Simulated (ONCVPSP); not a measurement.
# LDA (Perdew-Wang 92) ONCV dataset for Te (Z = 52), scalar-relativistic all-electron reference.

| Item | Value |
| --- | --- |
| Element | tellurium (Te) |
| Generator | ONCVPSP 4.0.1 |
| Type | optimised norm-conserving Vanderbilt (ONCV) |
| Functional | LDA (Perdew-Wang 92) |
| Relativity | scalar-relativistic |
| Frozen core | [Kr] |
| Valence charge | 16 |
| Reference configuration | 4d10 5s2 5p2 (charge +2) |
| Partial waves | 5s: rc 1.60 bohr, ncon 4, nbas 8, qcut 3.9 1/bohr, 2 projectors, debl 2 Ha; 5p: rc 1.95 bohr, ncon 4, nbas 9, qcut 4.7 1/bohr, 2 projectors, debl 0.3 Ha; 4d: rc 1.00 bohr, ncon 4, nbas 9, qcut 10.9 1/bohr, 1 projector |
| Local potential | polynomial inside 0.95 bohr (lpopt 5, dvloc0 -1 Ha) |
| Core correction | polynomial model core, fcfact 0.45 |

All-electron outer shells of the reference configuration (LDA (PZ), scalar-relativistic, ld1.x):

| shell | level (eV) | outermost node (bohr) | outermost maximum (bohr) |
| --- | --- | --- | --- |
| 4s | -183.49 | 0.38 | 0.70 |
| 4p | -133.67 | 0.38 | 0.74 |
| 4d | -61.08 | 0.36 | 0.81 |
| 5s | -33.07 | 0.91 | 1.75 |
| 5p | -22.59 | 0.99 | 2.04 |

(1) Is a potential produced?

Results:

(1) No. ONCVPSP 4.0.1 stopped with "ERROR pspot: first pseudo wave function has node, program will stop": the optimised pseudo-wave of the first projector has a node, so the radial equation cannot be inverted for a potential. It happened in the s channel.

The ONCVPSP run behind this lasted 0.18 s of wall time on one thread (processor not recorded).
